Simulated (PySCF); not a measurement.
Electrostatic potential from atomic charges

Species: `C=C(C)[Si@H](CC(Cl)Cl)C#N`. Coordinates (GFN2-xTB, Å) and charges (e) from the PBE0/pcSseg-1 density (PySCF):

```
atom       x       y       z  Mulliken      IAO  Hirshfeld  ESP-fitted
  C1  -0.512  -1.737   1.538   -0.0767  -0.2943    -0.0891     -0.4498
  C2  -1.094  -0.711   0.928   -0.6316  -0.2404    -0.0764     +0.1188
  C3  -2.431  -0.196   1.369   -0.1862  -0.4216    -0.1167     -0.5657
 Si4  -0.331   0.175  -0.555   +0.9588  +0.8844    +0.3881     +0.3111
  C5  -0.354   2.006  -0.158   -0.2156  -0.1628    -0.0311     +0.1912
  N6  -0.370   3.122   0.103   -0.2026  -0.1938    -0.1949     -0.3917
  C7   1.513  -0.279  -0.766   -0.4852  -0.5400    -0.1669     -0.1914
  C8   2.246   0.760  -1.570   -0.2460  -0.0799    +0.0388     -0.4641
 Cl9   1.448   1.013  -3.138   -0.0571  -0.0666    -0.0232     -0.0048
Cl10   3.942   0.276  -1.861   -0.0579  -0.0805    -0.0559     -0.0325
 H11   0.446  -2.122   1.231   +0.1153  +0.1437    +0.0457     +0.1477
 H12  -0.974  -2.239   2.374   +0.1186  +0.1513    +0.0519     +0.2060
 H13  -2.353   0.852   1.653   +0.1470  +0.1599    +0.0471     +0.1838
 H14  -2.815  -0.763   2.214   +0.1191  +0.1491    +0.0501     +0.1718
 H15  -3.145  -0.259   0.549   +0.1340  +0.1525    +0.0488     +0.1703
 H16  -1.109  -0.006  -1.782   -0.0054  -0.0935    -0.0635     -0.0379
 H17   2.009  -0.368   0.202   +0.1770  +0.1721    +0.0519     +0.1432
 H18   1.599  -1.244  -1.264   +0.1731  +0.1718    +0.0455     +0.1696
 H19   2.276   1.731  -1.073   +0.2213  +0.1887    +0.0495     +0.3246
```

Points outside the species (Å): A (-0.9, 6.4, 2.6); B (-2.2, -3.1, -3.6); C (-7.4, 0.4, 4.1).

**Question.** Find the potential V = 14.3996 V·Å × Σ q/r of each set of charges at these points.

**Answer.** In volts:

```json
{"point": "A", "nearest atom": "N6", "distance (Å)": "4.15", "Mulliken": "-0.319", "IAO": "-0.257", "Hirshfeld": "-0.248", "ESP-fitted": "-0.335"}
{"point": "B", "nearest atom": "H16", "distance (Å)": "3.75", "Mulliken": "+0.359", "IAO": "+0.246", "Hirshfeld": "+0.159", "ESP-fitted": "+0.180"}
{"point": "C", "nearest atom": "H14", "distance (Å)": "5.09", "Mulliken": "+0.143", "IAO": "+0.085", "Hirshfeld": "+0.044", "ESP-fitted": "+0.096"}
```

**Question.** How far are the other sets from the ESP-fitted one at these points?

**Answer.** Root-mean-square difference: IAO 0.059 V, Hirshfeld 0.060 V, Mulliken 0.107 V. The ESP scheme fits charges at the nuclei, held to the total charge, to the electrostatic potential on points at 1.4 to 2.0 times the van der Waals radii.

**Question.** What energy would a point charge of +2 e have at A in the field of the ESP charges, leaving out polarisation?

**Answer.** -0.670 eV = -64.6 kJ/mol, an attraction.

The structure is a single GFN2-xTB conformer in the gas phase; no vibrational or solvent corrections.

These values come from a run that also computed NMR shieldings. The run took 1.8 min wall on Arm Neoverse N1, one thread, no GPU (shared host), and the process peaked at 1.1 GiB of memory.

Shape of the structure used: `[CH2:1]=[C:2]([CH3:3])[Si@@H:4]([C:5]#[N:6])[CH2:7][CH:8]([Cl:9])[Cl:10]`: C1–C2–Si4–C5 -129°, C2–Si4–C7–C8 -159°, Si4–C7–C8–Cl9 -55°.
